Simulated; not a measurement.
Cost and result up the ladder for GeCl(vinyl)3 (C₆H₉ClGe) (17 atoms). The state is a singlet with charge 0. Geometry: B3LYP-D4/def2-SVP.

```xyz
17

Ge    0.0053   -0.0023    0.0039
Cl   -1.9894    0.8619   -0.3204
C     1.2313    1.4828    0.2939
C     0.8655    2.7682    0.2775
H     2.2823    1.2237    0.4806
H    -0.1723    3.0664    0.0941
H     1.5869    3.5760    0.4460
C     0.4582   -1.0102   -1.5998
C    -0.3374   -1.1109   -2.6690
H     1.4322   -1.5180   -1.6027
H    -1.3156   -0.6196   -2.7037
H    -0.0453   -1.6884   -3.5536
C    -0.1177   -1.1536    1.5697
C    -1.2411   -1.3505    2.2666
H     0.8054   -1.6615    1.8805
H    -2.1804   -0.8595    1.9904
H    -1.2680   -2.0044    3.1459
```

The program on 4 threads of Intel Xeon on a shared host. Times are rough, and most runs start from the orbitals of an earlier one. r2SCAN0-D4/def2-TZVPD serves as the yardstick here, not as an exact answer. Differences are given only for rows in sets of like size (and for xTB, whose basis is part of the method), since another set adds its own error. Binding counts from free atoms at the same level (Ge triplet, Cl doublet, C triplet, H doublet; other spins of the atoms weren't run), without zero-point energy or a counterpoise term.

Correlated methods freeze 20 core orbitals; core or outer-core shells of Ge are correlated, in sets that lack core-valence functions. The rows differ in basis, and correlated rows in double-zeta sets carry the largest basis error.

Run but left out: HF/STO-3G (restricted singlet, unstable in another Hartree–Fock run and untested here).

Correlated methods converge slowly with the basis, most of all in double-zeta sets.

```json
{"level": "PBE-D4/def2-SVP", "functions": "179", "wall time": "4.7 s", "binding energy per atom (eV)": "4.34", "difference from r2SCAN0-D4/def2-TZVPD (eV)": "–", "remarks": "–"}
{"level": "PBE0-D4/def2-SVP", "functions": "179", "wall time": "8.5 s", "binding energy per atom (eV)": "4.28", "difference from r2SCAN0-D4/def2-TZVPD (eV)": "–", "remarks": "–"}
{"level": "PBE-D4/def2-TZVPD", "functions": "403", "wall time": "14 s", "binding energy per atom (eV)": "4.31", "difference from r2SCAN0-D4/def2-TZVPD (eV)": "0.15", "remarks": "–"}
{"level": "PBE-D4/def2-TZVP", "functions": "325", "wall time": "16 s", "binding energy per atom (eV)": "4.31", "difference from r2SCAN0-D4/def2-TZVPD (eV)": "0.15", "remarks": "–"}
{"level": "MP2/def2-TZVP", "functions": "325", "wall time": "26 s", "binding energy per atom (eV)": "4.15", "difference from r2SCAN0-D4/def2-TZVPD (eV)": "-0.01", "remarks": "restricted SCF unstable in HF"}
{"level": "PBE0-D4/def2-TZVP", "functions": "325", "wall time": "26 s", "binding energy per atom (eV)": "4.24", "difference from r2SCAN0-D4/def2-TZVPD (eV)": "0.08", "remarks": "–"}
{"level": "r2SCANh-D4/def2-TZVP", "functions": "325", "wall time": "26 s", "binding energy per atom (eV)": "4.20", "difference from r2SCAN0-D4/def2-TZVPD (eV)": "0.03", "remarks": "–"}
{"level": "r2SCAN-D4/def2-TZVP (with forces)", "functions": "325", "wall time": "27 s", "binding energy per atom (eV)": "4.22", "difference from r2SCAN0-D4/def2-TZVPD (eV)": "0.06", "remarks": "–"}
{"level": "PBE0-D4/def2-TZVPD", "functions": "403", "wall time": "29 s", "binding energy per atom (eV)": "4.24", "difference from r2SCAN0-D4/def2-TZVPD (eV)": "0.08", "remarks": "–"}
{"level": "r2SCAN0-D4/def2-TZVP", "functions": "325", "wall time": "31 s", "binding energy per atom (eV)": "4.16", "difference from r2SCAN0-D4/def2-TZVPD (eV)": "0.00", "remarks": "–"}
{"level": "r2SCAN0-D4/def2-TZVPD", "functions": "403", "wall time": "35 s", "binding energy per atom (eV)": "4.16", "difference from r2SCAN0-D4/def2-TZVPD (eV)": "0.00", "remarks": "–"}
{"level": "CCSD(T)/def2-SVP", "functions": "179", "wall time": "2.4 min", "binding energy per atom (eV)": "4.03", "difference from r2SCAN0-D4/def2-TZVPD (eV)": "–", "remarks": "restricted SCF unstable"}
```
